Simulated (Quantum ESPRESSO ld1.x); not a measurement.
ld1.x (Quantum ESPRESSO 7.5) input

```
 &input
    zed=101.0,
    iswitch=1,
    rel=2,
    dft='RXC-VWN',
    config='[Kr] 4d10 4f14 5s0 5p0',
    rel_dist='energy',
    lsmall=.true.,
    prefix='ld1',
    max_out_wfc=37,
    file_charge='ld1.rho',
 /
```

Command: `OMP_NUM_THREADS=1 ld1.x < ld1.in > ld1.out`

Output (excerpt):

```
     Program LD1 v.7.5 starts

     --------------------------- All-electron run ----------------------------

     dirac relativistic calculation

     atomic number is101.00
     dft =RXC-VWN   lsd =0 sic =0 latt =0  beta=0.20 tr2=1.0E-14
     Exchange-correlation= RXC-VWN
                           (   3   2   0   0   0   0   0)
     mesh =2153 r(mesh) =  99.57185 a.u. xmin = -8.00 dx = 0.00800
     1 Ry =  13.60569312 eV, c = 137.03599908

     n l j   nl                  e(Ry)          e(Ha)          e(eV)
     Spin orbit split results
     1 0 0.5 1S 1( 2.00)    -10769.4555     -5384.7277   -146525.9061
     2 0 0.5 2S 1( 2.00)     -2175.2733     -1087.6366    -29596.1003
     2 1 0.5 2P 1( 2.00)     -2106.3848     -1053.1924    -28658.8249
     2 1 1.5 2P 1( 4.00)     -1660.2634      -830.1317    -22589.0348
     3 0 0.5 3S 1( 2.00)      -642.8067      -321.4034     -8745.8313
     3 1 0.5 3P 1( 2.00)      -611.9378      -305.9689     -8325.8375
     3 1 1.5 3P 1( 4.00)      -505.9158      -252.9579     -6883.3349
     4 0 0.5 4S 1( 2.00)      -245.3768      -122.6884     -3338.5217
     4 1 0.5 4P 1( 2.00)      -231.1139      -115.5569     -3144.4646
     4 1 1.5 4P 1( 4.00)      -201.1752      -100.5876     -2737.1285
     3 2 1.5 3D 1( 4.00)      -459.8058      -229.9029     -6255.9767
     3 2 2.5 3D 1( 6.00)      -439.4185      -219.7092     -5978.5930
     4 2 1.5 4D 1( 4.00)      -179.3396       -89.6698     -2440.0401
     4 2 2.5 4D 1( 6.00)      -173.9014       -86.9507     -2366.0494
     4 3 2.5 4F 1( 6.00)      -145.2134       -72.6067     -1975.7288
     4 3 3.5 4F 1( 8.00)      -143.6266       -71.8133     -1954.1395
     5 0 0.5 5S 1( 0.00)      -124.9114       -62.4557     -1699.5063
     5 1 0.5 5P 1( 0.00)      -118.4670       -59.2335     -1611.8257
     5 1 1.5 5P 1( 0.00)      -107.8127       -53.9064     -1466.8672
     Averaged results
     1 0     1S 1( 2.00)    -10769.4555     -5384.7277   -146525.9061
     2 0     2S 1( 2.00)     -2175.2733     -1087.6366    -29596.1003
     2 1     2P 1( 6.00)     -1808.9706      -904.4853    -24612.2982
     3 0     3S 1( 2.00)      -642.8067      -321.4034     -8745.8313
     3 1     3P 1( 6.00)      -541.2564      -270.6282     -7364.1691
     4 0     4S 1( 2.00)      -245.3768      -122.6884     -3338.5217
     4 1     4P 1( 6.00)      -211.1548      -105.5774     -2872.9072
     3 2     3D 1(10.00)      -447.5734      -223.7867     -6089.5465
     4 2     4D 1(10.00)      -176.0767       -88.0384     -2395.6457
     4 3     4F 1(14.00)      -144.3067       -72.1533     -1963.3921
     5 0     5S 1( 0.00)      -124.9114       -62.4557     -1699.5063
     5 1     5P 1( 0.00)      -111.3642       -55.6821     -1515.1867

     final scf error:  9.0E-15 reached in  29 iterations

     Etot =  -69698.591641 Ry,  -34849.295821 Ha, -948297.648974 eV

     Ekin =   90993.830075 Ry,   45496.915038 Ha, 1238034.128092 eV
     Encl = -178493.696555 Ry,  -89246.848278 Ha,-2428530.459720 eV
     Eh   =   18596.630385 Ry,    9298.315192 Ha,  253020.046138 eV
     Exc  =    -795.355546 Ry,    -397.677773 Ha,  -10821.363485 eV

     normalization and overlap integrals

     s(1S/1S) =  1.000000  <r> =   0.0118  <r2> =    0.0002  r(max) =   0.0068
     s(2S/2S) =  1.000000  <r> =   0.0488  <r2> =    0.0029  r(max) =   0.0418
     s(2P/2P) =  1.000000  <r> =   0.0390  <r2> =    0.0020  r(max) =   0.0299
     s(2P/2P) =  1.000000  <r> =   0.0504  <r2> =    0.0031  r(max) =   0.0392
     s(3S/3S) =  1.000000  <r> =   0.1274  <r2> =    0.0188  r(max) =   0.1192
     s(3P/3P) =  1.000000  <r> =   0.1190  <r2> =    0.0167  r(max) =   0.1100
     s(3P/3P) =  1.000000  <r> =   0.1394  <r2> =    0.0226  r(max) =   0.1291
     s(4S/4S) =  1.000000  <r> =   0.2717  <r2> =    0.0835  r(max) =   0.2610
     s(4P/4P) =  1.000000  <r> =   0.2682  <r2> =    0.0820  r(max) =   0.2569
     s(4P/4P) =  1.000000  <r> =   0.3048  <r2> =    0.1054  r(max) =   0.2943
     s(3D/3D) =  1.000000  <r> =   0.1193  <r2> =    0.0167  r(max) =   0.0992
     s(3D/3D) =  1.000000  <r> =   0.1252  <r2> =    0.0183  r(max) =   0.1032
     s(4D/4D) =  1.000000  <r> =   0.2959  <r2> =    0.1006  r(max) =   0.2783
     s(4D/4D) =  1.000000  <r> =   0.3059  <r2> =    0.1073  r(max) =   0.2873
     s(4F/4F) =  1.000000  <r> =   0.2837  <r2> =    0.0924  r(max) =   0.2371
     s(4F/4F) =  1.000000  <r> =   0.2882  <r2> =    0.0952  r(max) =   0.2410
     s(5S/5S) =  1.000000  <r> =   0.5057  <r2> =    0.2855  r(max) =   0.5071
     s(5P/5P) =  1.000000  <r> =   0.5114  <r2> =    0.2930  r(max) =   0.5111
     s(5P/5P) =  1.000000  <r> =   0.5615  <r2> =    0.3529  r(max) =   0.5672

     ------------------------ End of All-electron run ------------------------
```

Run on one thread of a shared host, so times are rough (Intel(R) Xeon(R) Processor @ 2.60GHz): 0.79 s of CPU time, 0.84 s wall, 29 iterations on 2153 mesh points.
